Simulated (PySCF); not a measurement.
Identify the unknown among the candidates.

All candidates are C9H7N.

- 1H NMR: chemical shifts (computed TMS as zero) by class: 11.48 (1 H), 8.85 (1 H), 8.27 (2 H), 7.96 (2 H), 2.98 (1 H) ppm [GIAO PBE0/pcSseg-1]
- Rotational structure: rotational constants A, B, C: 5.074, 0.727, 0.636 GHz [GFN2-xTB]
- 13C NMR: chemical shifts (computed TMS as zero) by class: 171.7 (1 C), 142.4 (1 C), 139.5 (2 C), 134.9 (2 C), 130.2 (1 C), 90.1 (1 C), 89.3 (1 C) ppm [GIAO PBE0/pcSseg-1]
- NMR, other nuclei: isotropic shieldings of nuclei other than C and H, by class: -91 (1 N) ppm [GIAO PBE0/pcSseg-1]
- Dipole: 1.69 D [PBE0/pcSseg-1]

Electronic properties: PySCF, gas phase, density fitting. Levels stand in brackets. Geometry: GFN2-xTB, one conformer, isolated molecule. Each NMR value is the plain mean over a class of atoms that symmetry, rotation or inversion makes alike.

Task: Which candidate is it?
A. `C=C=CC#Cn1cccc1`
B. `[H]/N=C/c1ccc(C#C)cc1`
C. `C=Cc1ccc(C#N)cc1`
D. `N#CC#CC1=CCC=CC1`
E. `C#CC#CCn1cccc1`

Result: B. It is `[H]/N=C/c1ccc(C#C)cc1`. Numbering: `[H]/[N:8]=[CH:7]/[c:6]1[cH:5][cH:4][c:3]([C:2]#[CH:1])[cH:10][cH:9]1`. Its formula, C9H7N, gives 7 degrees of unsaturation: 1 ring and 6 π bonds in the structure found (Kekulé form). 9 carbons fall into 7 classes; from least to most shielded: imine carbon [C7] (171.7 ppm), substituted aromatic carbon [C6] (142.4 ppm), aromatic CH carbon [C4/C10] (139.5 ppm, 2 C), aromatic CH carbon [C5/C9] (134.9 ppm, 2 C, up to 5.4 ppm apart in this geometry), substituted aromatic carbon [C3] (130.2 ppm), terminal alkyne carbon [C1] (90.1 ppm), alkyne carbon [C2] (89.3 ppm). Hydrogen classes from least to most shielded: 1 H on an imine nitrogen, N8 (11.48 ppm), 1 H on an imine carbon, C7 (8.85 ppm), 2 H on 2 aromatic CH carbons, C5/C9 (8.27 ppm, a mean of values up to 1.4 ppm apart in this geometry), 2 H on 2 aromatic CH carbons, C4/C10 (7.96 ppm), 1 H on a terminal alkyne carbon, C1 (2.98 ppm). The other shieldings belong to: -91 ppm, imine nitrogen [N8]. The optimised geometry has point group Cs and is an asymmetric top.

The others, at the same levels:
- `C=C=CC#Cn1cccc1` fails: its computed 13C shifts are 230.9 (1 C), 127.7 (2 C), 117.2 (2 C), 95.5 (1 C), 82.1 (1 C), 79.6 (1 C), 65.7 (1 C) ppm, 1H shifts are 6.89 (2 H), 6.45 (2 H), 5.79 (1 H), 5.37 (2 H) ppm and rotational constant A is 5.647 GHz (against 5.074 GHz).
- `N#CC#CC1=CCC=CC1` fails: it has 9 carbon classes against 7; its computed 13C shifts are 152.8 (1 C), 130.6 (1 C), 129.0 (1 C), 120.2 (1 C), 111.7 (1 C), 86.6 (1 C), 73.6 (1 C), 32.7 (1 C), 32.1 (1 C) ppm, 1H shifts are 6.96 (1 H), 6.02 (1 H), 5.96 (1 H), 3.11 (2 H), 3.00 (2 H) ppm and smallest rotational constant is 0.509 GHz (against 0.636 GHz).
- `C=Cc1ccc(C#N)cc1` fails: its computed 13C shifts are 145.2 (1 C), 143.6 (1 C), 140.2 (2 C), 132.0 (2 C), 124.5 (1 C), 123.5 (1 C), 116.5 (1 C) ppm, 1H shifts are 7.93 (2 H), 7.79 (2 H), 6.89 (1 H), 6.44 (1 H), 5.87 (1 H) ppm and dipole moment is 4.92 D (against 1.69 D).
- `C#CC#CCn1cccc1` fails: its computed 13C shifts are 123.7 (2 C), 115.9 (2 C), 78.7 (1 C), 76.3 (1 C), 76.0 (1 C), 73.3 (1 C), 41.6 (1 C) ppm, 1H shifts are 6.61 (2 H), 6.47 (2 H), 4.74 (2 H), 1.42 (1 H) ppm and rotational constant A is 3.467 GHz (against 5.074 GHz).

Each candidate is one conformer, not necessarily the lowest. The conformers computed, where there is a choice (atom-mapped SMILES and torsion angles):
- `[H]/[N:8]=[CH:7]/[c:6]1[cH:5][cH:4][c:3]([C:2]#[CH:1])[cH:10][cH:9]1`: C5–C6–C7–N8 0°
- `[CH2:1]=[CH:2][c:3]1[cH:4][cH:5][c:6]([C:7]#[N:8])[cH:9][cH:10]1`: C1–C2–C3–C4 174°
- `[CH:1]#[C:2][C:3]#[C:4][CH2:5][n:6]1[cH:7][cH:8][cH:9][cH:10]1`: C4–C5–N6–C7 88°

Cost: 5 timed runs behind this (PBE0/pcSseg-1 NMR shielding; inputs of 17 atoms) took 29 to 78 s of wall time each (median 55 s), on one thread of Arm Neoverse N1 or Arm Neoverse V1 (where recorded). Some hosts were shared, so the times are rough.
